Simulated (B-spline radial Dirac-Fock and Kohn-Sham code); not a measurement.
# Form factor and incoherent scattering function of Er⁵⁸⁺

System: Er⁵⁸⁺, configuration [He] 2s2 2p6.

Input of the calculation (task.json; shells as n, l, electrons):

```json
{"items": [{
  "Z": 68,
  "q": 58,
  "cfg": [[1, 0, 2], [2, 0, 2], [2, 1, 6]],
  "A": 166,
  "rrms": 5.2516,
  "do": ["scatter"],
  "s": [0.0, 0.06, 0.07, 0.09, 0.12, 0.15, 0.19, 0.24, 0.3, 0.38, 0.48, 0.61, 0.77, 0.98, 1.23, 1.56, 1.97, 2.48, 3.14, 3.96, 5.0, 6.32, 7.98],
  "pz": [0, 0.1, 0.15, 0.21, 0.31, 0.46, 0.67, 0.98, 1.4, 2.1, 3.0, 4.5, 6.5, 9.5, 14.0, 20.0, 30.0, 43.0, 63.0, 93.0, 140.0],
  "hv_scatter": [1000, 2000, 8047.8, 17479.3, 20000, 30000, 100000, 200000]
}]}
```

Launch: `python xray_run.py task.json out`

The computed values come from a radial finite-basis atomic code: configuration-average Dirac-Fock orbitals. f₀ is the Fourier transform of the spherical electron density, S the Waller-Hartree incoherent function, and s = sin θ/λ.

| s (Å⁻¹) | f₀ | S |
| --- | --- | --- |
| 0 | 10.000 | 0.000 |
| 0.06 | 9.998 | 0.002 |
| 0.07 | 9.998 | 0.002 |
| 0.09 | 9.996 | 0.004 |
| 0.12 | 9.994 | 0.007 |
| 0.15 | 9.990 | 0.011 |
| 0.19 | 9.984 | 0.018 |
| 0.24 | 9.975 | 0.029 |
| 0.3 | 9.961 | 0.045 |
| 0.38 | 9.938 | 0.073 |
| 0.48 | 9.901 | 0.115 |
| 0.61 | 9.840 | 0.185 |
| 0.77 | 9.747 | 0.293 |
| 0.98 | 9.595 | 0.468 |
| 1.23 | 9.372 | 0.721 |
| 1.56 | 9.016 | 1.121 |
| 1.97 | 8.493 | 1.697 |
| 2.48 | 7.756 | 2.485 |
| 3.14 | 6.734 | 3.534 |
| 3.96 | 5.490 | 4.745 |
| 5 | 4.129 | 5.997 |
| 6.32 | 2.881 | 7.102 |
| 7.98 | 1.976 | 7.941 |

f₀ starts at the number of electrons, 10, and has fallen to half at s ≈ 4.33 Å⁻¹. The sum of ⟨r²⟩ over the electrons is 0.05889 bohr².
